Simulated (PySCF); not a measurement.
Compound: SnHMe2(NHEt), C4H13NSn.
Bonds: Sn1–C3, Sn1–C7, Sn1–N11, N11–C12, C12–C13. Hydrogens: H2 on Sn1; H4, H5, H6 on C3; H8, H9, H10 on C7; H14 on N11; H15, H16 on C12; H17, H18, H19 on C13.

Method: PySCF, PBE0-D3(BJ)/def2-SVP geometry optimisation, gas phase, def2 core potentials past Kr; density fitting, grid level 1; the optimiser is geomeTRIC in internal coordinates, started from a GFN2-xTB structure with every atom displaced at random (about 0.03 Å).

Step 0: E = -11669.7025 eV
```
atom  x, y, z in Å  |  force x, y, z in eV/Å
Sn1     0.3701    0.9454    0.3400   -1.929   1.574  -0.177
H2      0.2928    1.0199    2.0514    0.108  -0.096   0.207
C3      2.2491    0.5835   -0.4235    2.735  -0.994   1.599
H4      2.8120   -0.2975    0.0528   -1.032   0.758  -0.631
H5      2.9694    1.3968   -0.2172   -0.402   0.248   0.010
H6      2.2534    0.4549   -1.4780   -0.195  -0.306  -1.386
C7     -0.4791    2.8794   -0.4269   -0.400  -0.290   2.424
H8      0.1481    3.7367   -0.1203   -0.066  -0.185  -0.010
H9     -1.5260    3.0591   -0.0181    1.074  -0.308  -0.370
H10    -0.5244    2.8475   -1.4811   -0.080  -0.119  -1.687
N11    -0.9012   -0.4082   -0.5260   -0.478   0.524  -0.161
C12    -0.6130   -1.8134   -0.3822   -3.199   0.144  -1.007
C13    -1.0905   -2.3501    0.9336    5.992  -1.082   1.049
H14    -1.9126   -0.2159   -0.3914    0.919  -0.065  -0.070
H15    -1.2163   -2.3682   -1.1780    0.889   0.356   0.361
H16     0.4275   -1.9557   -0.5710    1.179  -0.535  -0.078
H17    -0.4152   -1.8573    1.7332   -1.219  -0.574  -0.665
H18    -0.8395   -3.4320    1.0160   -0.237   0.197   0.010
H19    -2.0673   -2.2316    1.1715   -3.659   0.754   0.583
```

Step 1: E = -11670.3647 eV
```
atom  x, y, z in Å  |  force x, y, z in eV/Å
Sn1     0.3072    1.0344    0.3331    0.115  -0.275   0.010
H2      0.2452    1.1038    2.0656    0.093  -0.104  -0.033
C3      2.2785    0.6032   -0.4264    0.398  -0.002   0.161
H4      2.7464   -0.2732    0.0474   -0.212  -0.114   0.003
H5      2.9736    1.4350   -0.2205   -0.213   0.101  -0.031
H6      2.2654    0.4388   -1.5143   -0.163   0.010   0.032
C7     -0.4473    2.8604   -0.4227   -0.033   0.365  -0.146
H8      0.1901    3.7025   -0.1153   -0.014   0.009  -0.061
H9     -1.4579    3.0351   -0.0315   -0.077   0.026  -0.025
H10    -0.4865    2.8066   -1.5209   -0.015   0.066   0.046
N11    -0.9404   -0.3574   -0.5175    0.365  -0.449   0.179
C12    -0.6631   -1.7837   -0.3766   -0.443   0.263  -0.160
C13    -1.0296   -2.4192    0.9610    0.513  -0.091   0.141
H14    -1.9272   -0.1565   -0.3858   -0.094   0.013   0.022
H15    -1.2046   -2.3217   -1.1840    0.135   0.000   0.080
H16     0.4082   -1.9444   -0.5722    0.088  -0.043  -0.062
H17    -0.4429   -1.9740    1.7848   -0.154   0.149  -0.028
H18    -0.7818   -3.4965    0.9916   -0.160   0.057  -0.170
H19    -2.0962   -2.2998    1.1887   -0.128   0.018   0.043
```

**Question.** Estimate the geometry and energy of step 2. (The exact step hangs on the optimiser's Hessian estimate; all steps are aligned on step 1, rigid shifts and turns removed.)

**Answer.** E = -11670.4046 eV, largest force 0.372 eV/Å
```
atom  x, y, z in Å  |  force x, y, z in eV/Å
Sn1     0.2978    1.0280    0.3304   -0.170   0.291  -0.159
H2      0.2581    1.0551    2.0619    0.030  -0.029   0.000
C3      2.2596    0.5729   -0.4052    0.173   0.053  -0.061
H4      2.6805   -0.3245    0.0668   -0.052  -0.077   0.037
H5      2.9441    1.4094   -0.1939   -0.058  -0.001  -0.028
H6      2.2227    0.4136   -1.4948   -0.046   0.026   0.085
C7     -0.4508    2.9134   -0.4352    0.125  -0.204  -0.003
H8      0.1926    3.7490   -0.1259    0.039  -0.013   0.006
H9     -1.4624    3.0991   -0.0523   -0.076  -0.004   0.019
H10    -0.4883    2.8739   -1.5355    0.015  -0.014   0.090
N11    -0.9342   -0.3752   -0.5180    0.104  -0.153   0.045
C12    -0.6558   -1.7931   -0.3853    0.052   0.194   0.068
C13    -0.9920   -2.4154    0.9652   -0.056  -0.075  -0.037
H14    -1.9220   -0.1803   -0.3778   -0.061   0.012  -0.009
H15    -1.1929   -2.3418   -1.1798   -0.032  -0.052  -0.037
H16     0.4174   -1.9545   -0.5962   -0.031  -0.009  -0.028
H17    -0.4162   -1.9489    1.7785    0.005   0.105   0.043
H18    -0.7553   -3.4920    0.9825   -0.069  -0.021  -0.028
H19    -2.0656   -2.2952    1.1993    0.107  -0.026  -0.002
```

The energy changes by -0.0398 eV. The first-order estimate −F·Δx gives -0.0850 eV and the mean of the old and new forces, exact on a quadratic surface, -0.0408 eV. The step makes an angle of 71° with the force vector and moves no atom by more than 0.086 Å.

What follows is the cost of the whole optimisation. Hardware: Intel Xeon at 2.50 GHz, one thread, no GPU, shared host with 64 logical CPUs at a one-minute load of 58. Cost: 4.1 min, 0.64 GiB resident at most.
